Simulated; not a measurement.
Task: All-electron atom: Db2+ in [Rn] 5f14 6d2 7s1. Method: scalar-relativistic Kohn-Sham, LDA (Slater exchange, VWN5 correlation), spin-polarised, spherical densities, finite nucleus; open shells are filled with parallel spins first (spin-orbit coupling, left out, can overturn this in heavy ions); Fermi nuclear charge, rms radius 5.96 fm (estimated from 0.836 A^(1/3) + 0.57 fm); computed with a radial shooting solver on a logarithmic mesh with Libxc functionals. Some entries of the table are withheld. Estimate them.

orbital  occ.  eigenvalue (eV)  <r> (bohr)  <r^2> (bohr^2)
1s up       1        -161530.7     0.01106       0.0001758
1s down     1        -161530.7     0.01106       0.0001758
2s up       1        -31894.83     0.04638        0.002578
2s down     1        -31894.79     0.04638        0.002578
2p up       3        -25015.56     0.04521        0.002516
2p down     3        -25015.52     0.04521        0.002516
3s up       1        -8395.950      0.1203         0.01662
3s down     1        -8395.929      0.1203         0.01662
3p up       3        -6540.384      0.1279         0.01902
3p down     3        -6540.363      0.1279         0.01902
3d up       5        -5251.285      0.1173         0.01607
3d down     5        -5251.253      0.1173         0.01607
4s up       1        -2314.012      0.2574         0.07478
4s down     1        -2313.971      0.2574         0.07478
4p up       3        -1711.517      0.2837         0.09137
4p down     3        -1711.475      0.2837         0.09137
4d up       5        -1220.568      0.2929         0.09852
4d down     5        -1220.520      0.2929         0.09852
4f up       7        -740.0807      0.2806         0.09110
4f down     7        -740.0372      0.2806         0.09109
5s up       1        -568.5772      0.5151          0.2967
5s down     1        -568.4936      0.5151          0.2967
5p up       3        -371.5150      0.5892          0.3898
5p down     3        -371.4341      0.5892          0.3897
5d up       5        -198.7981      0.6747          0.5167
5d down     5        -198.6999      0.6745          0.5163
6s up       1        -101.9274       1.111           1.377
6s down     1        -101.4281       1.107           1.367
6p up       3         -55.0197       1.408           2.229
6p down     3         -54.0305       1.397           2.191
5f up       7         -41.3212      0.8999          0.9675
5f down     7         -41.0277      0.8944          0.9529
7s up       1         -21.7301       2.726           8.264
7s down     0         -19.8602       2.773           8.586
6d up       2              (1)       2.156           5.337
6d down     0              (2)       2.151           5.352
7p up       0         -13.3987         (3)           14.30
7p down     0         -12.1040         (4)           15.72
6f up       0          -4.8695       5.497           34.71
6f down     0          -4.3655       6.300           45.32

Result: 
(1) 6d up eigenvalue (eV): -19.6892
(2) 6d down eigenvalue (eV): -17.9632
(3) 7p up <r> (bohr): 3.583
(4) 7p down <r> (bohr): 3.754

Run time: the run behind this needed 0.33 s on one thread (processor not recorded).
